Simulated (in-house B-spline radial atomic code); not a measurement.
Orbital energies and mean radii along the 80-electron series, configuration [Xe] 4f14 5d10 5f1 6s1. The effective charge is n√(-2ε), a non-relativistic measure. Computed with a radial B-spline atomic code at the basis-set limit: Dirac-Hartree-Fock, average of the configuration, finite nuclei.

For ions that NIST doesn't list, the configuration is carried over from the isoelectronic series.

```json
{"ion": "Lr23+", "Z": "103", "energy of 5d3/2 (Eh)": "-26.022", "mean radius of 5d3/2 (bohr)": "0.63628", "energy of 6s1/2 (Eh)": "-19.459", "mean radius of 6s1/2 (bohr)": "0.95123", "energy of 5p1/2 (Eh)": "-36.126", "mean radius of 5p1/2 (bohr)": "0.53917", "effective charge of 5d3/2": "36.071"}
{"ion": "Rf24+", "Z": "104", "energy of 5d3/2 (Eh)": "?", "mean radius of 5d3/2 (bohr)": "?", "energy of 6s1/2 (Eh)": "?", "mean radius of 6s1/2 (bohr)": "?", "energy of 5p1/2 (Eh)": "?", "mean radius of 5p1/2 (bohr)": "?", "effective charge of 5d3/2": "?"}
{"ion": "Db25+", "Z": "105", "energy of 5d3/2 (Eh)": "-29.399", "mean radius of 5d3/2 (bohr)": "0.61001", "energy of 6s1/2 (Eh)": "-22.118", "mean radius of 6s1/2 (bohr)": "0.90532", "energy of 5p1/2 (Eh)": "-40.495", "mean radius of 5p1/2 (bohr)": "0.51705", "effective charge of 5d3/2": "38.34"}
{"ion": "Sg26+", "Z": "106", "energy of 5d3/2 (Eh)": "-31.155", "mean radius of 5d3/2 (bohr)": "0.59771", "energy of 6s1/2 (Eh)": "-23.511", "mean radius of 6s1/2 (bohr)": "0.88389", "energy of 5p1/2 (Eh)": "-42.779", "mean radius of 5p1/2 (bohr)": "0.50651", "effective charge of 5d3/2": "39.468"}
{"ion": "Bh27+", "Z": "107", "energy of 5d3/2 (Eh)": "-32.956", "mean radius of 5d3/2 (bohr)": "0.58592", "energy of 6s1/2 (Eh)": "-24.946", "mean radius of 6s1/2 (bohr)": "0.86338", "energy of 5p1/2 (Eh)": "-45.132", "mean radius of 5p1/2 (bohr)": "0.4963", "effective charge of 5d3/2": "40.593"}
{"ion": "Hs28+", "Z": "108", "energy of 5d3/2 (Eh)": "-34.801", "mean radius of 5d3/2 (bohr)": "0.5746", "energy of 6s1/2 (Eh)": "-26.423", "mean radius of 6s1/2 (bohr)": "0.84371", "energy of 5p1/2 (Eh)": "-47.555", "mean radius of 5p1/2 (bohr)": "0.48639", "effective charge of 5d3/2": "41.714"}
{"ion": "Mt29+", "Z": "109", "energy of 5d3/2 (Eh)": "-36.691", "mean radius of 5d3/2 (bohr)": "0.56372", "energy of 6s1/2 (Eh)": "-27.944", "mean radius of 6s1/2 (bohr)": "0.82485", "energy of 5p1/2 (Eh)": "-50.048", "mean radius of 5p1/2 (bohr)": "0.47677", "effective charge of 5d3/2": "42.832"}
{"ion": "Ds30+", "Z": "110", "energy of 5d3/2 (Eh)": "-38.626", "mean radius of 5d3/2 (bohr)": "0.55325", "energy of 6s1/2 (Eh)": "-29.509", "mean radius of 6s1/2 (bohr)": "0.80672", "energy of 5p1/2 (Eh)": "-52.614", "mean radius of 5p1/2 (bohr)": "0.46743", "effective charge of 5d3/2": "43.946"}
{"ion": "Rg31+", "Z": "111", "energy of 5d3/2 (Eh)": "?", "mean radius of 5d3/2 (bohr)": "?", "energy of 6s1/2 (Eh)": "?", "mean radius of 6s1/2 (bohr)": "?", "energy of 5p1/2 (Eh)": "?", "mean radius of 5p1/2 (bohr)": "?", "effective charge of 5d3/2": "?"}
{"ion": "Cn32+", "Z": "112", "energy of 5d3/2 (Eh)": "-42.629", "mean radius of 5d3/2 (bohr)": "0.53346", "energy of 6s1/2 (Eh)": "-32.774", "mean radius of 6s1/2 (bohr)": "0.77243", "energy of 5p1/2 (Eh)": "-57.971", "mean radius of 5p1/2 (bohr)": "0.44948", "effective charge of 5d3/2": "46.167"}
{"ion": "Fl34+", "Z": "114", "energy of 5d3/2 (Eh)": "-46.811", "mean radius of 5d3/2 (bohr)": "0.51506", "energy of 6s1/2 (Eh)": "-36.224", "mean radius of 6s1/2 (bohr)": "0.74054", "energy of 5p1/2 (Eh)": "-63.64", "mean radius of 5p1/2 (bohr)": "0.43245", "effective charge of 5d3/2": "48.379"}
{"ion": "Mc35+", "Z": "115", "energy of 5d3/2 (Eh)": "-48.969", "mean radius of 5d3/2 (bohr)": "0.50633", "energy of 6s1/2 (Eh)": "-38.021", "mean radius of 6s1/2 (bohr)": "0.72539", "energy of 5p1/2 (Eh)": "-66.596", "mean radius of 5p1/2 (bohr)": "0.42425", "effective charge of 5d3/2": "49.482"}
{"ion": "Lv36+", "Z": "116", "energy of 5d3/2 (Eh)": "?", "mean radius of 5d3/2 (bohr)": "?", "energy of 6s1/2 (Eh)": "?", "mean radius of 6s1/2 (bohr)": "?", "energy of 5p1/2 (Eh)": "?", "mean radius of 5p1/2 (bohr)": "?", "effective charge of 5d3/2": "?"}
{"ion": "Ts37+", "Z": "117", "energy of 5d3/2 (Eh)": "-53.419", "mean radius of 5d3/2 (bohr)": "0.48974", "energy of 6s1/2 (Eh)": "-41.762", "mean radius of 6s1/2 (bohr)": "0.69655", "energy of 5p1/2 (Eh)": "-72.766", "mean radius of 5p1/2 (bohr)": "0.40841", "effective charge of 5d3/2": "51.681"}
{"ion": "Og38+", "Z": "118", "energy of 5d3/2 (Eh)": "-55.711", "mean radius of 5d3/2 (bohr)": "0.48184", "energy of 6s1/2 (Eh)": "-43.708", "mean radius of 6s1/2 (bohr)": "0.68279", "energy of 5p1/2 (Eh)": "-75.984", "mean radius of 5p1/2 (bohr)": "0.40075", "effective charge of 5d3/2": "52.778"}
```

**Question.** Fill in the row of Rf24+.

**Answer.** energy of 5d3/2 (Eh): -27.688; mean radius of 5d3/2 (bohr): 0.62285; energy of 6s1/2 (Eh): -20.768; mean radius of 6s1/2 (bohr): 0.92774; energy of 5p1/2 (Eh): -38.277; mean radius of 5p1/2 (bohr): 0.52792; effective charge of 5d3/2: 37.208.

**Question.** Fill in the row of Rg31+.

**Answer.** energy of 5d3/2 (Eh): -40.605; mean radius of 5d3/2 (bohr): 0.54317; energy of 6s1/2 (Eh): -31.119; mean radius of 6s1/2 (bohr): 0.78925; energy of 5p1/2 (Eh): -55.255; mean radius of 5p1/2 (bohr): 0.45833; effective charge of 5d3/2: 45.058.

**Question.** Fill in the row of Lv36+.

**Answer.** energy of 5d3/2 (Eh): -51.171; mean radius of 5d3/2 (bohr): 0.4979; energy of 6s1/2 (Eh): -39.867; mean radius of 6s1/2 (bohr): 0.71074; energy of 5p1/2 (Eh): -69.637; mean radius of 5p1/2 (bohr): 0.41624; effective charge of 5d3/2: 50.582.

**Question.** How does the screening of 5d3/2 change?

**Answer.** Z less the effective charge goes from 66.93 at Z = 103 to 65.22 at Z = 118.

Run times: 15 timed runs behind this took 0.92 to 2.2 s of wall time each (median 1.4 s), on one thread (processor not recorded).
